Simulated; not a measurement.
Trial structure: H9Si4 (intended: SMILES [SiH2][SiH2][SiH2][SiH3]), torsions set: Si1-Si2-Si3-Si4 = 0 deg, Si2-Si3-Si4-H11 = 90 deg.

```xyz
13

Si     1.9273     1.6285     0.0606
Si    -0.0848     1.4034    -0.9794
Si    -1.3193    -0.4681    -0.3674
Si    -0.4058    -1.8928     1.2059
H      2.8208     0.4632     0.1329
H      2.8188     2.7723    -0.1442
H     -0.8593     2.6200    -0.6494
H     -0.0388     1.4571    -2.4582
H     -2.6560    -0.0207     0.0614
H     -1.5988    -1.2143    -1.6072
H     -0.7745    -1.5261     2.5766
H     -0.8871    -3.2618     0.9996
H      1.0574    -1.9607     1.1684
```
Charge 0, spin multiplicity 2.

Question: Where does a relaxation with B3LYP (VWN5)/def2-TZVP, unrestricted take it?

Answer: After 26 energy evaluations the energy has fallen by 4.87 kcal/mol and the intended bonds are there. The end point (C1): minimum. The set torsions now read 63, 58°.

Final geometry:
```xyz
13

Si     2.2082     1.4035    -0.3592
Si    -0.1158     1.4846    -0.6197
Si    -1.0554    -0.6754    -0.5928
Si    -0.7222    -1.7883     1.4524
H      2.8985     0.5341    -1.3475
H      2.8757     2.7311    -0.3140
H     -0.6731     2.2769     0.5075
H     -0.5000     2.1750    -1.8831
H     -2.5150    -0.5704    -0.8597
H     -0.4536    -1.4783    -1.6905
H     -1.3028    -0.9978     2.5659
H     -1.3720    -3.1226     1.4300
H      0.7274    -1.9724     1.7104
```

Another start of this set ends 1.28 kcal/mol lower at this level (same bonds; that end against this one: another conformation, Si–Si–Si–Si torsions 179° against 63°; Cs). At the end point <S²> = 0.75. Bonds are judged by distance (1.2 times the sum of covalent radii, 1.32 for bridging hydrogen, 1.5 where pieces are held stiffly; atoms across a flat four-ring of two O, N, S or halogen bridges, and doubly bridged s-block atoms, are not joined).
